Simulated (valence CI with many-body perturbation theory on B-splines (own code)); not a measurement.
Values are calculated unless marked as measured or tabulated.
**Lv102+: what the settings do**

Level of theory: configuration interaction combined with many-body perturbation theory (CI+MBPT): four valence electrons over a frozen Dirac-Fock core [Ne], radial functions for each j: 6 s, 6 p, 5 d, 3 f, 1 g, with the one-electron correlation potential Σ1 (screened to all orders), the two-electron term Σ2, the three-electron term Σ3, Breit, model QED; selected single and double excitations, second order for the rest, scaled by the run's own slope (own B-spline code, finite nucleus).

The last digits are not significant, and no measured levels were compared; by estimate large intervals hold to a few tenths of a per cent, small ones and those within an open d or f shell to about a per cent. The start configuration was taken from a lighter ion of the sequence.

The reference run has the lowest level (3s^2 3p1/2^2) J=0 and an ionisation energy of 21401.8 eV. Its largest variational space holds 10000 state functions.

Levels are named by their leading jj configuration (3d3/2^4 stands for four electrons in 3d with j = 3/2), which in mixed levels can hold well under half, so a name can repeat and another be missing.

Changed runs:
A. core polarisation of operators on → off
B. lowest core n in screening and Σ2 1 → 4
C. lowest core n in screening and Σ2 1 → 2
D. scale of Σ1 1 → -1 (bad on purpose)

Excitation energies of the reference run in eV, and shifts in cm⁻¹:

```csv
Level,Reference,A,C,D
(3s^2 3p1/2 3p3/2) J=1,3670.5,0,-18,-14377
(3s^2 3p1/2 3p3/2) J=2,3683.1,0,-24,-14349
(3s 3p1/2^2 3p3/2) J=2,4002.9,0,+214,-5017
(3s 3p1/2^2 3p3/2) J=1,4043.0,0,+198,-5429
(3s^2 3p1/2 3d3/2) J=2,4059.6,0,-11,-6785
(3s^2 3p1/2 3d3/2) J=1,4157.0,0,+74,-6422
(3s 3p1/2^2 3d3/2) J=1,4402.7,0,+206,+2567
(3s 3p1/2^2 3d3/2) J=2,4417.6,0,+206,+2556
(3s^2 3p1/2 3d5/2) J=2,4736.4,0,-11,-14741
(3s^2 3p1/2 3d5/2) J=3,4741.9,0,-11,-14769
(3s 3p1/2^2 3d5/2) J=3,5070.1,0,+211,-5346
(3s 3p1/2^2 3d5/2) J=2,5099.0,0,+211,-5347
Ionisation energy (eV),21401.8,0,-0.001,-3.8
```

No effect on these energies: A.

Run B: It gave no result: the setting left no core shell for the response of the core. The program said: "need at least one array to concatenate".

Cost: 4 timed runs behind this (1 unconverged or failed) lasted 14 to 20 s of wall time each, on one thread of Arm Neoverse N1. The hosts were shared, so the times are rough.
